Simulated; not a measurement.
The numbers below are computed, except where a source is named.
Ionisation of the nobelium ion No+, [Rn] 5f14 7s1, to No2+, [Rn] 5f14, under several functionals. Scalar-relativistic Kohn-Sham, spin-polarised, spherical densities, finite nucleus; open shells are filled with parallel spins first (spin-orbit coupling, left out, can overturn this in heavy ions); a radial shooting solver on a logarithmic mesh with Libxc functionals. Known Delta-SCF values: r2SCAN 12.777 eV; revPBE 12.946 eV; exchange-only LDA 12.559 eV. What does exchange-only PBE give, and what is its highest occupied eigenvalue?

Answer. 12.723 eV by Delta-SCF; the 7s eigenvalue is -9.694 eV. NIST: 12.93 eV (theoretical).

Time and hardware: 10 timed runs behind this needed 0.37 to 0.46 s of wall time each (median 0.4 s), on one thread of Intel Xeon Platinum 8488C. The hosts were shared, so the times are rough.
